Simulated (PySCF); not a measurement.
# A barrier at the coupled-cluster level

Start structure (C2H8AlN, singlet), relaxed at PBE0-D4/def2-TZVP:

```
12
angstrom
Al -0.0119 -0.1657 0.0891
C 0.4122 1.4324 1.1302
N -0.0612 -1.7293 0.9259
H 0.1166 -1.8657 1.9077
C -0.3838 -0.1261 -1.8286
H -0.4099 2.1551 1.0971
H 1.2909 1.9468 0.7274
H 0.6130 1.2106 2.1815
H -0.2706 -2.6121 0.4885
H -1.2171 0.5460 -2.0578
H -0.6345 -1.1112 -2.2306
H 0.4782 0.2493 -2.3901
```

The step: C₂H₈AlN ([CH3][Al]([CH3])[NH2]) → CH₄AlN ([CH3][Al][NH]) + CH₄; bonds formed: C2–H4; bonds broken: Al1–C2, N3–H4. PySCF 2.14 with density fitting (its default auxiliary sets; JK sets also for MP2 and CCSD(T)); basis: def2-TZVPP and def2-QZVPP; cores frozen in the correlated methods. Extrapolation: Hartree–Fock as exp(−7.88 √X), correlation as X^−2.97. Energies below are by CCSD(T) at an estimated basis limit (MP2 extrapolated from triple and quadruple zeta, plus CCSD(T) − MP2 in triple zeta).

Q: What are the electronic barrier and the energy of the step, from the start structure to the end structure? (Judge from chemistry; the value comes from the calculation.)

A: By the calculation: Barrier 3.179 eV; step energy 2.550 eV (uphill); reverse barrier, their difference, 0.629 eV. Barrier and step energy count from the start structure, the reverse barrier from the end structure.

The saddle point: One imaginary mode of 1113i cm⁻¹.
| pair | start (Å) | saddle (Å) | end (Å) |
| --- | --- | --- | --- |
| C2–H4 | 3.40 | 1.29 | 1.09 |
| Al1–C2 | 1.95 | 2.19 | 3.43 |
| N3–H4 | 1.01 | 1.52 | 2.84 |

Zero-point energy (harmonic, PBE0-D4): ZPE is 2.630 eV at the start and 2.500 eV at the saddle, so the barrier goes from 3.179 to 3.049 eV.

The T1 diagnostic stays at or below 0.020.

Labels in which every atom is bracketed show which atoms are joined, not bond orders.

For scale, one of the runs: CCSD(T)/def2-TZVPP, 247 basis functions, launched by `OMP_NUM_THREADS=4 python run.py`. The run took 23 min on 4 CPU threads of an Intel Xeon (shared host), with 4.7 GiB of host memory at its peak.
